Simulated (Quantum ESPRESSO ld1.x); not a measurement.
Task: Fr4+, configuration [Hg] 6p3. Calculated with ld1.x of Quantum ESPRESSO 7.5: non-relativistic Kohn-Sham, BLYP, spin-unpolarised, spherical densities, point nucleus; relativity is left out, which matters for an element this heavy. Some entries of the table are withheld. Estimate them.

orbital  occ.  eigenvalue (Ry)  r(max) (bohr)
1s          2         -6574.14          0.012
2s          2         -1127.01          0.063
2p          6         -1088.12          0.049
3s          2         -278.948          0.170
3p          6         -260.171          0.160
3d         10         -225.089            (1)
4s          2         -68.6836          0.373
4p          6         -60.2233          0.370
4d         10         -44.5149          0.358
4f         14              (2)            (3)
5s          2         -15.8768          0.785
5p          6         -12.7936          0.817
5d         10         -7.54523          0.899
6s          2         -4.25683           1.72
6p          3         -3.40377           1.89

Result: 
(1) 3d r(max) (bohr): 0.125
(2) 4f eigenvalue (Ry): -22.9575
(3) 4f r(max) (bohr): 0.310

Timing: the run behind this took 1.7 s on one thread (processor not recorded).
